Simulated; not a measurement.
Molecule: sum formula Ga$_{2}$H$_{4}$Cl$_{2}$, charge 0, multiplicity 1. 
Geometry from a B3LYP-D3(BJ)/def2-TZVP optimisation:
SMILES: [Cl][GaH2].[Cl][GaH2]
```xyz
8

Ga     1.6909    -0.0060     0.0038
Ga    -1.6909     0.0060    -0.0038
Cl     0.0060     1.6875     0.0019
H      2.2956    -0.0098     1.4327
H      2.3020    -0.0066    -1.4224
Cl    -0.0060    -1.6875    -0.0019
H     -2.3020     0.0066     1.4224
H     -2.2956     0.0098    -1.4327
```

Computed values are from the program. Valence correlation only, unless marked. UHF or UKS for open shells. No spin-orbit coupling. The frozen core is the preceding noble-gas configuration, with the filled d and f shells of earlier blocks. Non-relativistic. CBS marks a two-point X^-3 extrapolation of the correlation energy; Hartree-Fock from the larger set. The bracket is a focal-point correction in the basis named.

What is the T1 diagnostic at CCSD/def2-TZVPPD?

0.008.

What is the atomisation energy De at RI-MP2/CBS(def2-TZVPPD,def2-QZVPPD)+[CCSD(T)-MP2]/def2-TZVPPD?

476.3 kcal/mol.

What is the dipole moment at CCSD(T)/def2-SVPD?

0.00 D.

What is the total energy at RI-MP2/CBS(def2-TZVPPD,def2-QZVPPD)+[CCSD(T)-MP2]/def2-TZVPPD?

-4768.8037 Eh.
